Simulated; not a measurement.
Species: Pu XX. Configuration: [Xe] 4f14 5d7. Calculated with a radial shooting solver on a logarithmic mesh with Libxc functionals: non-relativistic Kohn-Sham, LDA (Slater exchange, Perdew-Wang correlation), spin-unpolarised, spherical densities, point nucleus; relativity is left out, which matters for an element this heavy.

Normalised radial functions P(r) = r R(r), r in bohr:

```
   r/bohr * 5s (the largest magnitude, 1.45, reaches the edge; | marks zero)
0.0006118                             |*
0.0007966                             |*
 0.001037                             |*
 0.001362                             | *
 0.001773                             | *
 0.002327                             |  *
  0.00303                             |  *
 0.003946                             |   *
 0.005179                             |    *
 0.006744                             |    *
 0.008852                             |    *
  0.01153                             |   *
  0.01501                             |  *
   0.0197                             *
  0.02565                          *  |
  0.03367                       *     |
  0.04384                     *       |
  0.05709                      *      |
  0.07494                             *
  0.09758                             |       *
   0.1281                             |           *
   0.1668                             |    *
   0.2172                     *       |
    0.285            *                |
   0.3712                     *       |
   0.4872                             |             *
   0.6344                             |                          *
    0.826                             |                       *
    1.084                             |          *
    1.412                             |  *
    1.853                             *
    2.413                             *
```

5s: eigenvalue -620.01 eV, 4 radial nodes at r = 0.0204, 0.0755, 0.186, 0.412 bohr, <r> = 0.703 bohr, 90 % of the charge inside 0.982 bohr.

Time and hardware: the run behind this took 0.12 s on one thread (processor not recorded).
